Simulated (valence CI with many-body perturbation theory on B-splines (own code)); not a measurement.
E1 transitions of Es86+

Method: configuration interaction combined with many-body perturbation theory (CI+MBPT): three valence electrons over a frozen Dirac-Fock core [Ne], a basis of 11 s, 11 p, 9 d, 7 f, 5 g, 2 h, 1 i functions for each j, with the one-electron correlation potential Σ1, the two-electron term Σ2, the three-electron term Σ3, Breit, model QED; selected CI, second order for the rest (own B-spline code, finite nucleus).

The last digits are not significant, and no measured levels were compared; by estimate large intervals hold to a few tenths of a per cent, small ones and those within an open d or f shell to about a per cent.

Lines 151 to 200 of 274 in falling wavelength, among levels below 35894 × 10³ cm⁻¹, chosen from the strongest by gf and those to the six lowest levels. Wavelengths and rates use the calculated energies. Electric multipoles are in the length gauge, E1 and E2 with the static RPA response of the core. Weak lines are less certain than strong ones. Lines between different terms over intervals too small for the method are left out, as are lines whose strength nearly cancels. The highest levels of a list are the least certain.

Levels are named by their leading jj configuration (3d3/2^4 stands for four electrons in 3d with j = 3/2), which in mixed levels can hold well under half, so a name can repeat and another be missing. Letters in brackets count levels of one name in rising energy.

```csv
λ vac (nm),Upper,Lower,A (s⁻¹),S (a.u.) with core polarisation,S without
0.6737,(3s 3p3/2 3d3/2) J=5/2 [b],(3s 3p1/2 3p3/2) J=3/2 [b],1.09e+13,9.84e-03,9.95e-03
0.6737,(3s 3d3/2 3d5/2) J=3/2 [a],(3s 3p1/2 3d5/2) J=5/2 [b],1.64e+12,9.93e-04,1.00e-03
0.6734,(3s 3p3/2 3d3/2) J=5/2 [a],(3s 3p1/2 3p3/2) J=3/2 [a],4.48e+12,4.05e-03,4.10e-03
0.6729,(3p1/2 3p3/2 3d3/2) J=3/2 [a],(3s 3p1/2 3d3/2) J=3/2 [a],1.79e+13,1.08e-02,1.09e-02
0.6724,(3p1/2 3p3/2 3d3/2) J=3/2 [b],(3s 3p1/2 3d3/2) J=1/2,3.71e+13,2.22e-02,2.25e-02
0.6723,(3s 3p3/2 3d5/2) J=3/2 [b],(3s^2 3d5/2) J=5/2,4.32e+13,2.59e-02,2.62e-02
0.6722,(3p1/2 3p3/2 3d5/2) J=7/2 [b],(3s 3p1/2 3d5/2) J=5/2 [a],1.11e+13,1.34e-02,1.35e-02
0.6722,(3s 3d3/2^2) J=5/2,(3s 3p1/2 3d3/2) J=3/2 [b],6.30e+13,5.66e-02,5.73e-02
0.6720,(3s 3d3/2 3d5/2) J=5/2 [a],(3s 3p1/2 3d5/2) J=7/2,3.71e+12,3.33e-03,3.37e-03
0.6715,(3s 3p3/2 3d5/2) J=5/2 [b],(3s^2 3d5/2) J=5/2,4.00e+13,3.59e-02,3.63e-02
0.6711,(3p1/2 3p3/2 3d3/2) J=1/2 [a],(3s 3p1/2 3d3/2) J=3/2 [a],3.09e+13,9.23e-03,9.33e-03
0.6710,(3s 3p3/2 3d3/2) J=3/2 [a],(3s 3p1/2 3p3/2) J=5/2,9.31e+11,5.55e-04,5.63e-04
0.6703,(3s 3p3/2^2) J=3/2,(3s^2 3p3/2) J=3/2,6.95e+13,4.13e-02,4.18e-02
0.6697,(3s 3d3/2^2) J=3/2,(3p1/2^2 3p3/2) J=3/2,1.46e+13,8.64e-03,8.74e-03
0.6687,(3p1/2 3p3/2 3d5/2) J=5/2 [b],(3s 3p1/2 3d5/2) J=5/2 [a],1.03e+13,9.16e-03,9.26e-03
0.6683,(3s 3d3/2 3d5/2) J=7/2 [a],(3s 3p1/2 3d5/2) J=7/2,2.50e+13,2.95e-02,2.98e-02
0.6682,(3s 3p3/2 3d3/2) J=7/2,(3s 3p1/2 3p3/2) J=5/2,2.55e+13,3.00e-02,3.04e-02
0.6680,(3p1/2 3p3/2 3d3/2) J=5/2 [b],(3p1/2^2 3p3/2) J=3/2,1.24e+13,1.10e-02,1.11e-02
0.6680,(3p1/2 3p3/2 3d3/2) J=5/2 [b],(3s 3p1/2 3d3/2) J=5/2,1.43e+13,1.27e-02,1.28e-02
0.6678,(3p1/2 3p3/2^2) J=3/2,(3s 3p1/2 3p3/2) J=3/2 [a],7.22e+12,4.24e-03,4.29e-03
0.6673,(3s 3p3/2 3d3/2) J=3/2 [b],(3s 3p1/2 3p3/2) J=1/2,2.51e+13,1.47e-02,1.49e-02
0.6658,(3p1/2 3p3/2 3d3/2) J=1/2 [b],(3p1/2^2 3p3/2) J=3/2,2.27e+13,6.61e-03,6.69e-03
0.6658,(3s 3p3/2 3d3/2) J=5/2 [b],(3s 3p1/2 3p3/2) J=5/2,3.47e+13,3.03e-02,3.06e-02
0.6645,(3s 3p1/2 3d3/2) J=1/2,(3s 3p1/2^2) J=1/2,3.53e+13,1.02e-02,1.03e-02
0.6644,(3s 3d3/2 3d5/2) J=5/2 [b],(3s 3p1/2 3d5/2) J=3/2,1.83e+13,1.59e-02,1.61e-02
0.6636,(3s 3d3/2 3d5/2) J=5/2 [a],(3s 3p1/2 3d5/2) J=5/2 [a],2.36e+13,2.05e-02,2.07e-02
0.6633,(3p1/2 3d3/2^2) J=1/2,(3p1/2^2 3d3/2) J=3/2,2.71e+13,7.81e-03,7.90e-03
0.6632,(3s 3d3/2 3d5/2) J=7/2 [b],(3s 3p1/2 3d5/2) J=5/2 [b],3.62e+13,4.17e-02,4.22e-02
0.6630,(3s 3d3/2^2) J=1/2,(3s 3p1/2 3d3/2) J=3/2 [b],4.64e+13,1.33e-02,1.35e-02
0.6630,(3s 3d3/2 3d5/2) J=5/2 [b],(3s 3p1/2 3d5/2) J=5/2 [b],2.67e+13,2.30e-02,2.33e-02
0.6628,(3p1/2 3d3/2^2) J=3/2,(3p1/2^2 3d3/2) J=3/2,5.29e+13,3.04e-02,3.08e-02
0.6621,(3s 3p3/2 3d3/2) J=1/2 [a],(3s 3p1/2 3p3/2) J=3/2 [a],2.64e+13,7.55e-03,7.64e-03
0.6614,(3p1/2 3p3/2 3d5/2) J=3/2 [b],(3s 3p1/2 3d5/2) J=5/2 [a],8.82e+12,5.04e-03,5.09e-03
0.6614,(3s 3d3/2 3d5/2) J=9/2,(3s 3p1/2 3d5/2) J=7/2,4.64e+13,6.63e-02,6.71e-02
0.6611,(3s 3p3/2 3d3/2) J=3/2 [a],(3s 3p1/2 3p3/2) J=3/2 [a],4.77e+13,2.72e-02,2.75e-02
0.6604,(3s 3d3/2 3d5/2) J=3/2 [b],(3s 3p1/2 3d5/2) J=3/2,3.31e+13,1.88e-02,1.90e-02
0.6601,(3s 3d3/2 3d5/2) J=7/2 [a],(3s 3p1/2 3d5/2) J=5/2 [a],8.41e+12,9.55e-03,9.67e-03
0.6600,(3s 3d3/2 3d5/2) J=3/2 [a],(3s 3p1/2 3d5/2) J=5/2 [a],2.31e+13,1.31e-02,1.33e-02
0.6594,(3s 3p3/2 3d3/2) J=3/2 [b],(3s 3p1/2 3p3/2) J=3/2 [b],3.82e+13,2.16e-02,2.19e-02
0.6590,(3s 3d3/2^2) J=3/2,(3s 3p1/2 3d3/2) J=3/2 [a],3.21e+13,1.81e-02,1.83e-02
0.6589,(3s 3d3/2 3d5/2) J=3/2 [b],(3s 3p1/2 3d5/2) J=5/2 [b],1.91e+13,1.08e-02,1.09e-02
0.6580,(3s 3d3/2 3d5/2) J=7/2 [b],(3s 3p1/2 3d5/2) J=7/2,6.17e+12,6.94e-03,7.02e-03
0.6579,(3p1/2 3p3/2^2) J=1/2,(3s 3p1/2 3p3/2) J=3/2 [a],1.88e+11,5.28e-05,5.36e-05
0.6577,(3s 3d3/2 3d5/2) J=5/2 [b],(3s 3p1/2 3d5/2) J=7/2,3.08e+12,2.60e-03,2.63e-03
0.6574,(3s 3p1/2 3d3/2) J=3/2 [b],(3s 3p1/2^2) J=1/2,6.53e+13,3.67e-02,3.71e-02
0.6574,(3p1/2 3p3/2 3d3/2) J=3/2 [b],(3p1/2^2 3p3/2) J=3/2,3.23e+13,1.81e-02,1.83e-02
0.6574,(3s 3p3/2 3d3/2) J=1/2 [b],(3s 3p1/2 3p3/2) J=1/2,4.26e+13,1.20e-02,1.21e-02
0.6565,(3s^2 3d3/2) J=3/2,(3s^2 3p1/2) J=1/2,6.71e+13,3.75e-02,3.79e-02
0.6560,(3s 3p3/2 3d3/2) J=5/2 [b],(3s 3p1/2 3p3/2) J=3/2 [a],6.61e+12,5.52e-03,5.59e-03
0.6560,(3s 3d3/2 3d5/2) J=1/2,(3s 3p1/2 3d5/2) J=3/2,5.63e+13,1.57e-02,1.59e-02
```

Cost: the run behind this took 95 s of wall time on one thread of AMD EPYC 7B13 (Zen 3). The host was shared, so the time is rough.
